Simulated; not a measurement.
All-electron atom: the uranium ion U3+ in [Rn] 5f3.

Calculated with a radial shooting solver on a logarithmic mesh with Libxc functionals: scalar-relativistic Kohn-Sham, r2SCAN, spin-polarised, spherical densities, finite nucleus; open shells are filled with parallel spins first (spin-orbit coupling, left out, can overturn this in heavy ions); meta-GGA in the generalised Kohn-Sham scheme; Fermi nuclear charge, rms radius 5.8571 fm.

Energy parts (eV):
total: -760923.44
kinetic: 893691.09
electron-nucleus: -1923028.01
Hartree: 281245.28
exchange-correlation: -12831.80

Orbitals (lengths in bohr, moments of r in powers of bohr; <r^-3> diverges for s and p1/2):
\begin{tabular}{lrrr}
orbital & occ. & eigenvalue (eV) & <r^-3> \\ \hline
1s up & 1 & -116073.4 & - \\
1s down & 1 & -116073.4 & - \\
2s up & 1 & -21758.91 & - \\
2s down & 1 & -21758.92 & - \\
2p up & 3 & -18090.46 & 47520 \\
2p down & 3 & -18090.47 & 47520 \\
3s up & 1 & -5525.787 & - \\
3s down & 1 & -5525.405 & - \\
3p up & 3 & -4503.545 & 11550 \\
3p down & 3 & -4503.149 & 11550 \\
3d up & 5 & -3611.693 & 1280 \\
3d down & 5 & -3611.397 & 1280 \\
4s up & 1 & -1433.534 & - \\
4s down & 1 & -1433.344 & - \\
4p up & 3 & -1098.315 & 3035 \\
4p down & 3 & -1098.187 & 3034 \\
4d up & 5 & -758.3173 & 306.9 \\
4d down & 5 & -758.1639 & 306.8 \\
4f up & 7 & -398.5974 & 68.34 \\
4f down & 7 & -398.2750 & 68.33 \\
5s up & 1 & -337.3583 & - \\
5s down & 1 & -336.2211 & - \\
5p up & 3 & -234.3220 & 705.0 \\
5p down & 3 & -232.6781 & 711.2 \\
5d up & 5 & -124.2774 & 58.30 \\
5d down & 5 & -122.1077 & 58.96 \\
5f up & 3 & -26.1980 & 5.794 \\
5f down & 0 & -23.8201 & 5.738 \\
6s up & 1 & -72.2714 & - \\
6s down & 1 & -70.2118 & - \\
6p up & 3 & -46.7639 & 120.7 \\
6p down & 3 & -45.2376 & 115.9 \\
\end{tabular}

The highest occupied level is 5f up at -26.198 eV. The density falls to 0.001 e/bohr^3 at r = 3.58 bohr.

Cost: the run behind this took 0.28 s of wall time on one thread (processor not recorded).
